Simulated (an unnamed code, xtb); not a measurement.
One start relaxed at several levels (xtb for GFN2-xTB, else the unnamed code in def2-TZVP; correlated levels with the program's default frozen cores; the unnamed code runs restricted): silanone (intended: SMILES O=[SiH2]), bond Si1-O2 stretched by 1.4 A.

```xyz
4

Si     0.2873    -0.0177    -0.1165
O     -2.3989     0.1254     0.9789
H      1.3105    -0.9699     0.2953
H      0.8010     0.8622    -1.1578
```
Charge 0, spin multiplicity 1.

Bonds are judged by distance (1.2 times the sum of covalent radii, 1.32 for bridging hydrogen, 1.5 where pieces are held stiffly; atoms across a flat four-ring of two O, N, S or halogen bridges, and doubly bridged s-block atoms, are not joined).

```json
[
 {"level": "GFN2-xTB", "first stationary point": "minimum", "lowering from it (kcal/mol)": "0.0", "final structure": "same bonds", "point group": "C2v", "O–Si bonds (Å)": "1.504", "Si–H bonds (Å)": "1.456", "lowest mode (cm⁻¹)": "582", "rough cost (core-s, shared machine)": "-"},
 {"level": "HF", "first stationary point": "minimum", "lowering from it (kcal/mol)": "0.0", "final structure": "same bonds", "point group": "C2v", "O–Si bonds (Å)": "1.488", "Si–H bonds (Å)": "1.469", "lowest mode (cm⁻¹)": "759", "rough cost (core-s, shared machine)": "6"},
 {"level": "MP2", "first stationary point": "minimum", "lowering from it (kcal/mol)": "0.0", "final structure": "same bonds", "point group": "C2v", "O–Si bonds (Å)": "1.531", "Si–H bonds (Å)": "1.476", "lowest mode (cm⁻¹)": "692", "rough cost (core-s, shared machine)": "20"},
 {"level": "CCSD(T)", "first stationary point": "minimum", "lowering from it (kcal/mol)": "0.0", "final structure": "same bonds", "point group": "C2v", "O–Si bonds (Å)": "?", "Si–H bonds (Å)": "?", "lowest mode (cm⁻¹)": "?", "rough cost (core-s, shared machine)": "100"}
]
```

**Question.** Estimate the withheld CCSD(T) entries.

**Answer.** 
- CCSD(T), O–Si bonds (Å): 1.526
- CCSD(T), Si–H bonds (Å): 1.480
- CCSD(T), lowest mode (cm⁻¹): 689

HF: Another start of this set ends 4.33 kcal/mol lower at this level (bonds 1 H–O, 1 H–Si, 1 O–Si; Cs).
CCSD(T): The T1 diagnostic is 0.022, a warning sign for a single-reference method.
